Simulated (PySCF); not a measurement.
Isomers of C4H10O2Si2.

All values: PBE0/pcSseg-1 (PySCF) at GFN2-xTB geometries, gas phase, one conformer each.

Task: Rank by the highest IAO charge on any atom, highest value first.
A. `[CH3:1][CH2:2][C@@H:3]1[SiH2:4][O:5][SiH2:6][C:7]1=[O:8]` with C1–C2–C3–Si4 -60°, C2–C3–Si4–O5 -154°, C3–Si4–O5–Si6 12°, Si4–O5–Si6–C7 3°, O5–Si6–C7–O8 151°
B. `[CH2:1]=[CH:2][Si@@H:3]([OH:4])[C:5](=[CH2:6])[O:7][SiH3:8]` with C1–C2–Si3–O4 0°, C2–Si3–O4–H 111°, C2–Si3–C5–C6 70°, Si3–C5–O7–Si8 177°
C. `[CH3:1][CH2:2][O:3][Si@@H:4]([OH:5])[C:6]#[C:7][SiH3:8]` with C1–C2–O3–Si4 161°, C2–O3–Si4–O5 -176°, O3–Si4–O5–H 34°
D. `[CH3:1][Si:2]1([O:3][CH:4]=[O:5])[CH2:6][SiH2:7][CH2:8]1` with C1–Si2–O3–C4 179°, Si2–O3–C4–O5 0°, C1–Si2–C6–Si7 136°, Si2–C6–Si7–C8 -8°, C6–Si7–C8–Si2 8°, C1–Si2–C8–Si7 -135°
E. `[O:1]=[CH:2][O:3]/[C:4](=[CH:5]\[SiH3:6])[CH2:7][SiH3:8]` with O1–C2–O3–C4 1°, C2–O3–C4–C5 -55°, O3–C4–C7–Si8 -79°
F. `[O:1]=[C:2]([SiH2:3][O:4][SiH3:5])[CH:6]1[CH2:7][CH2:8]1` with O1–C2–Si3–O4 0°, C2–Si3–O4–Si5 0°, O1–C2–C6–C7 35°

Result: C (+1.352 e), D (+1.232 e), B (+1.154 e), A (+0.999 e), F (+0.964 e), E (+0.615 e).

Task: Rank by HOMO–LUMO gap, highest first.
A. `[CH3:1][Si:2]1([O:3][CH:4]=[O:5])[CH2:6][SiH2:7][CH2:8]1` with C1–Si2–O3–C4 179°, Si2–O3–C4–O5 0°, C1–Si2–C6–Si7 136°, Si2–C6–Si7–C8 -8°, C6–Si7–C8–Si2 8°, C1–Si2–C8–Si7 -135°
B. `[CH2:1]=[CH:2][Si@@H:3]([OH:4])[C:5](=[CH2:6])[O:7][SiH3:8]` with C1–C2–Si3–O4 0°, C2–Si3–O4–H 111°, C2–Si3–C5–C6 70°, Si3–C5–O7–Si8 177°
C. `[CH3:1][CH2:2][C@@H:3]1[SiH2:4][O:5][SiH2:6][C:7]1=[O:8]` with C1–C2–C3–Si4 -60°, C2–C3–Si4–O5 -154°, C3–Si4–O5–Si6 12°, Si4–O5–Si6–C7 3°, O5–Si6–C7–O8 151°
D. `[O:1]=[C:2]([SiH2:3][O:4][SiH3:5])[CH:6]1[CH2:7][CH2:8]1` with O1–C2–Si3–O4 0°, C2–Si3–O4–Si5 0°, O1–C2–C6–C7 35°
E. `[CH3:1][CH2:2][O:3][Si@@H:4]([OH:5])[C:6]#[C:7][SiH3:8]` with C1–C2–O3–Si4 161°, C2–O3–Si4–O5 -176°, O3–Si4–O5–H 34°

Result: A (7.75 eV), E (7.57 eV), B (6.79 eV), D (5.68 eV), C (5.42 eV).

Task: Rank by the highest Hirshfeld charge on any atom, lowest value first.
A. `[O:1]=[C:2]([SiH2:3][O:4][SiH3:5])[CH:6]1[CH2:7][CH2:8]1` with O1–C2–Si3–O4 0°, C2–Si3–O4–Si5 0°, O1–C2–C6–C7 35°
B. `[CH3:1][Si:2]1([O:3][CH:4]=[O:5])[CH2:6][SiH2:7][CH2:8]1` with C1–Si2–O3–C4 179°, Si2–O3–C4–O5 0°, C1–Si2–C6–Si7 136°, Si2–C6–Si7–C8 -8°, C6–Si7–C8–Si2 8°, C1–Si2–C8–Si7 -135°
C. `[CH3:1][CH2:2][O:3][Si@@H:4]([OH:5])[C:6]#[C:7][SiH3:8]` with C1–C2–O3–Si4 161°, C2–O3–Si4–O5 -176°, O3–Si4–O5–H 34°
D. `[CH2:1]=[CH:2][Si@@H:3]([OH:4])[C:5](=[CH2:6])[O:7][SiH3:8]` with C1–C2–Si3–O4 0°, C2–Si3–O4–H 111°, C2–Si3–C5–C6 70°, Si3–C5–O7–Si8 177°
E. `[O:1]=[CH:2][O:3]/[C:4](=[CH:5]\[SiH3:6])[CH2:7][SiH3:8]` with O1–C2–O3–C4 1°, C2–O3–C4–C5 -55°, O3–C4–C7–Si8 -79°

Result: E (+0.320 e), A (+0.399 e), D (+0.414 e), B (+0.456 e), C (+0.477 e).

All values together:

```
                    SMILES  μ (D)  HOMO (eV)  LUMO (eV)  lowest IAO charge (e)  highest IAO charge (e)  lowest Hirshfeld charge (e)  highest Hirshfeld charge (e)
 C=C[Si@@H](O)C(=C)O[SiH3]   1.95      -7.17      -0.38             -0.792 (O)             +1.154 (Si)                   -0.305 (O)                   +0.414 (Si)
   O=C([SiH2]O[SiH3])C1CC1   3.02      -6.98      -1.30             -0.884 (O)             +0.964 (Si)                   -0.307 (O)                   +0.399 (Si)
  O=CO/C(=C\[SiH3])C[SiH3]   2.27      -7.36      -0.63             -0.543 (C)             +0.615 (Si)                   -0.223 (O)                   +0.320 (Si)
CC[C@@H]1[SiH2]O[SiH2]C1=O   1.89      -6.72      -1.30             -0.895 (O)             +0.999 (Si)                   -0.319 (O)                   +0.409 (Si)
     C[Si]1(OC=O)C[SiH2]C1   2.27      -7.87      -0.12             -0.853 (C)             +1.232 (Si)                   -0.265 (C)                   +0.456 (Si)
    CCO[Si@@H](O)C#C[SiH3]   2.07      -8.18      -0.61             -0.786 (O)             +1.352 (Si)                   -0.305 (O)                   +0.477 (Si)
```

Conformers: `[CH2:1]=[CH:2][Si@@H:3]([OH:4])[C:5](=[CH2:6])[O:7][SiH3:8]` with C1–C2–Si3–O4 0°, C2–Si3–O4–H 111°, C2–Si3–C5–C6 70°, Si3–C5–O7–Si8 177°; `[O:1]=[C:2]([SiH2:3][O:4][SiH3:5])[CH:6]1[CH2:7][CH2:8]1` with O1–C2–Si3–O4 0°, C2–Si3–O4–Si5 0°, O1–C2–C6–C7 35°; `[O:1]=[CH:2][O:3]/[C:4](=[CH:5]\[SiH3:6])[CH2:7][SiH3:8]` with O1–C2–O3–C4 1°, C2–O3–C4–C5 -55°, O3–C4–C7–Si8 -79°; `[CH3:1][CH2:2][C@@H:3]1[SiH2:4][O:5][SiH2:6][C:7]1=[O:8]` with C1–C2–C3–Si4 -60°, C2–C3–Si4–O5 -154°, C3–Si4–O5–Si6 12°, Si4–O5–Si6–C7 3°, O5–Si6–C7–O8 151°; `[CH3:1][Si:2]1([O:3][CH:4]=[O:5])[CH2:6][SiH2:7][CH2:8]1` with C1–Si2–O3–C4 179°, Si2–O3–C4–O5 0°, C1–Si2–C6–Si7 136°, Si2–C6–Si7–C8 -8°, C6–Si7–C8–Si2 8°, C1–Si2–C8–Si7 -135°; `[CH3:1][CH2:2][O:3][Si@@H:4]([OH:5])[C:6]#[C:7][SiH3:8]` with C1–C2–O3–Si4 161°, C2–O3–Si4–O5 -176°, O3–Si4–O5–H 34°.

Cost: 6 timed runs behind this (PBE0/pcSseg-1 NMR shielding; inputs of 18 atoms) needed 33 to 96 s of wall time each (median 42 s), on one thread of various Arm Neoverse and Intel Xeon processors. The hosts were shared with other jobs, which can slow a run.
